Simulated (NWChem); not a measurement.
CH$_{8}$AlAs; SMILES of its parts [AsH3].[CH3][AlH2]

```xyz
11

Al    -0.7337     1.4665    -0.0083
H     -1.6250     1.5879     1.3326
H     -1.5146     1.2111    -1.3984
C      1.0886     2.2491    -0.0430
H      1.0112     3.3480    -0.1975
H      1.7144     1.8570    -0.8719
H      1.6432     2.1025     0.9075
As    -0.1792    -1.1023     0.3682
H      0.5581    -1.5890     1.6138
H      0.6490    -1.8990    -0.6374
H     -1.3361    -2.0919     0.4576
```
Atoms are numbered in this order, from 1.

Level: PBE-D3(BJ)/def2-SVP (NWChem), optimised geometry, unscaled harmonic frequencies. 

| frequency (cm⁻¹) | IR intensity (km/mol) |
|---|---|
| 76 | 0.3 |
| 84 | 0.1 |
| 104 | 0.0 |
| 172 | 0.2 |
| 187 | 1.4 |
| 265 | 10.1 |
| 383 | 17.7 |
| 459 | 0.0 |
| 529 | 74.5 |
| 604 | 62.7 |
| 685 | 425.4 |
| 721 | 69.7 |
| 743 | 180.6 |
| 886 | 36.0 |
| 976 | 6.8 |
| 977 | 11.9 |
| 1162 | 12.0 |
| 1381 | 0.2 |
| 1382 | 1.8 |
| 1812 | 236.9 |
| 1817 | 121.7 |
| 2185 | 90.7 |
| 2208 | 50.2 |
| 2217 | 46.4 |
| 2958 | 7.5 |
| 3046 | 7.0 |
| 3063 | 9.5 |

```json
{
  "zero_point_energy": "44.4 kcal/mol",
  "thermal correction to the enthalpy at 298.15 K (with zero-point energy)": "50.1 kcal/mol",
  "heat capacity Cv": "26.6 cal/(mol K)",
  "entropy at 298.15 K and 1 atm (symmetry number 1)": "88.5 cal/(mol K)",
  "dipole_moment": "3.53 D"
}
```

Rigid rotor and harmonic oscillator; modes under 100 cm⁻¹ make the entropy uncertain.
